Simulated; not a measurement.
Reactions of CH4ClNSi, SMILES `N=C([SiH3])Cl`.

Computed with an electronic-structure code on PBE0-D4/def2-TZVP structures; ΔE is electronic, products minus reactants. CBS: MP2 limit from def2 TZ/QZ plus the TZ coupled-cluster correction, frozen cores. This one scheme is used for every species. DFT in def2-TZVPP. Elements past krypton have def2 core potentials. For Ge, I, Se, Sn outer-core shells are correlated without core-valence functions, which leaves a few kJ/mol of doubt a bond. Scalar relativity is left out up to krypton. One conformer a species, not always the lowest.

| reaction | ωB97M-V (kJ/mol) | PBE0-D4 (kJ/mol) |
| --- | --- | --- |
| `N=C([SiH3])Cl` + GeH₄ → `N=[C](Cl)[GeH3]` + SiH₄ | 19 | 20 |
| `N=C([SiH3])Cl` + `C=C=N` → `C=C=NC(=N)Cl` + SiH₄ | 36 | 30 |
| `N=C([SiH3])Cl` + `C=C(F)S` → `C=C(F)S[SiH3]` + `N=CCl` | -54 | -56 |
| `N=C([SiH3])Cl` + `O[SiH3]` → `N=C([SiH3])O[SiH3]` + HCl | -21 | -19 |
| `N=C([SiH3])Cl` + `B1O[SiH2]1` → `[SiH3][SiH]1BO1` + `N=CCl` | 4 | -10 |
| `N=C([SiH3])Cl` + `OBS` → `[SiH3]OBS` + `N=CCl` | -77 | -70 |
| `N=C([SiH3])Cl` + `[OH][Sn][OH]` → `[OH][Sn][O][SiH3]` + `N=CCl` | -100 | -93 |
| `N=C([SiH3])Cl` + `FBN[SiH3]` → `FBN([SiH3])[SiH3]` + `N=CCl` | -40 | -36 |
| `N=C([SiH3])Cl` + `CI` → `N=C([SiH3])CI` + HCl | 4 | 5 |
| `N=C([SiH3])Cl` + `[GeH3][SeH]` → `[SiH3][Se][GeH3]` + `N=CCl` | -59 | -63 |

Problem. Give the CCSD(T)/CBS values in the same order. (An estimate is asked.)

Solution. The program gave: 17, 40, -53, -16, 2, -77, -99, -40, -2, -61 kJ/mol.

Largest T1 diagnostic: 0.018, for `[OH][Sn][OH]`.

Wall times of runs on species here (2 to 12 atoms): PBE0-D4/def2-TZVPP single point (24 runs), 0.2 to 8.6 s each; wB97M-V/def2-TZVPP single point (24 runs), 0.8 to 22 s each; PBE0-D4/def2-TZVP relaxation (24 runs), 0.65 to 73 s each; PBE0-D4/def2-TZVP vibrational analysis (21 runs), 1.5 s to 4.1 min each. They ran on 2 to 4 threads of various AMD EPYC, Arm Neoverse and Intel Xeon processors (where recorded). Some hosts were shared, so the times are rough. The program was a development build.
